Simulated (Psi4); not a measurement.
trimethylboroxine (C3H9B3O3), singlet, geometry from GFN2-xTB. Base run: BLYP/STO-3G run with Psi4.

Input for Psi4:
```
memory 2 GB

molecule {
0 1
  C    -1.88395612   -2.27603110   -0.19044238
  B    -0.87190410   -1.05674841   -0.09615793
  O     0.47004841   -1.27270533    0.04483004
  B     1.35009723   -0.23070259    0.14235499
  C     2.90538755   -0.50419483    0.30298053
  O     0.86423434    1.04578587    0.09599612
  B    -0.47285194    1.29171753   -0.04663207
  C    -1.02286120    2.77925774   -0.11210905
  O    -1.32942531    0.23068972   -0.14120135
  H    -1.38725937   -3.18978592   -0.50066549
  H    -2.69630027   -2.06716824   -0.88002264
  H    -2.33445810   -2.46363513    0.78177321
  H     3.29289147   -1.03354151   -0.56390256
  H     3.10060956   -1.13590232    1.16551924
  H     3.46912033    0.41574807    0.41763267
  H    -1.89407176    2.90521266    0.52450806
  H    -0.26974731    3.50276142    0.18249627
  H    -1.33777140    3.02062529   -1.12473696
}

set basis sto-3g

energy('blyp')
print_variables()
```

Each row names what was changed in the base input (with any setting that the change needs).

| change | ΔE vs base (eV) | outcome |
|---|---|---|
| base | 0.00 | converged |
| charge = -1; multiplicity = 2 | - | not converged |
| charge = 1; multiplicity = 2 | - | not converged |
| charge = 0; multiplicity = 3 | - | not converged |
| charge = 2; multiplicity = 1 | - | not converged |
| charge = 1; multiplicity = 4 | - | not converged |
| charge = 0; multiplicity = 5 | 12.59 | converged |
| reference = unrestricted | 0.00 | converged |

Open shells are given as the SCF converged; they aren't shown to be the lowest states, and a large step between rows can be another state.

All states are at the same geometry, so the differences are vertical. Another spin state of an ion may lie lower. Anions depend strongly on diffuse functions, and one that lies above the neutral species isn't bound at this level. A row whose <S^2> is well above S(S+1) is a mixture of spin states.
